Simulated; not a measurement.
Species: Ni+. Configuration: [Ar] 3d9. All-electron calculation, scalar-relativistic Kohn-Sham, SCAN, spin-polarised, spherical densities, finite nucleus; open shells are filled with parallel spins first; meta-GGA in the generalised Kohn-Sham scheme; Fermi nuclear charge, rms radius 3.7757 fm. Program: a radial shooting solver on a logarithmic mesh with Libxc functionals.

Normalised radial functions P(r) = r R(r), r in bohr:

| r | 2p down | 3d up | 3d down |
|---|---|---|---|
| 0.006963 | 0.0311 | 0.0001 | 0.0001 |
| 0.008923 | 0.0490 | 0.0001 | 0.0001 |
| 0.01143 | 0.0769 | 0.0003 | 0.0003 |
| 0.01465 | 0.1196 | 0.0006 | 0.0006 |
| 0.01878 | 0.1840 | 0.0012 | 0.0012 |
| 0.02406 | 0.2790 | 0.0024 | 0.0024 |
| 0.03083 | 0.4151 | 0.0048 | 0.0047 |
| 0.03951 | 0.6030 | 0.0093 | 0.0092 |
| 0.05023 | 0.8402 | 0.0174 | 0.0171 |
| 0.06437 | 1.1403 | 0.0324 | 0.0320 |
| 0.08249 | 1.4753 | 0.0587 | 0.0579 |
| 0.1057 | 1.7972 | 0.1026 | 0.1011 |
| 0.1355 | 2.0327 | 0.1721 | 0.1696 |
| 0.1736 | 2.0951 | 0.2736 | 0.2696 |
| 0.2224 | 1.9239 | 0.4102 | 0.4041 |
| 0.285 | 1.5310 | 0.5744 | 0.5655 |
| 0.3653 | 1.0215 | 0.7444 | 0.7329 |
| 0.4681 | 0.5501 | 0.8844 | 0.8712 |
| 0.5998 | 0.2273 | 0.9551 | 0.9418 |
| 0.7686 | 0.0686 | 0.9331 | 0.9223 |
| 0.9771 | 0.0148 | 0.8323 | 0.8260 |
| 1.252 | 0.0018 | 0.6805 | 0.6810 |
| 1.605 | 0.0001 | 0.5124 | 0.5188 |
| 2.056 | 0.0000 | 0.3531 | 0.3650 |
| 2.635 | 0.0000 | 0.2186 | 0.2329 |
| 3.377 | 0.0000 | 0.1171 | 0.1299 |
| 4.327 | 0.0000 | 0.0516 | 0.0603 |

2p down: eigenvalue -854.19 eV, 0 radial nodes, <r> = 0.215 bohr, 90 % of the charge inside 0.352 bohr. 3d up: eigenvalue -13.523 eV, 0 radial nodes, <r> = 1.05 bohr, 90 % of the charge inside 1.88 bohr. 3d down: eigenvalue -12.286 eV, 0 radial nodes, <r> = 1.08 bohr, 90 % of the charge inside 1.95 bohr.

Time and hardware: the run behind this took 0.17 s (wall time) on one thread (processor not recorded).
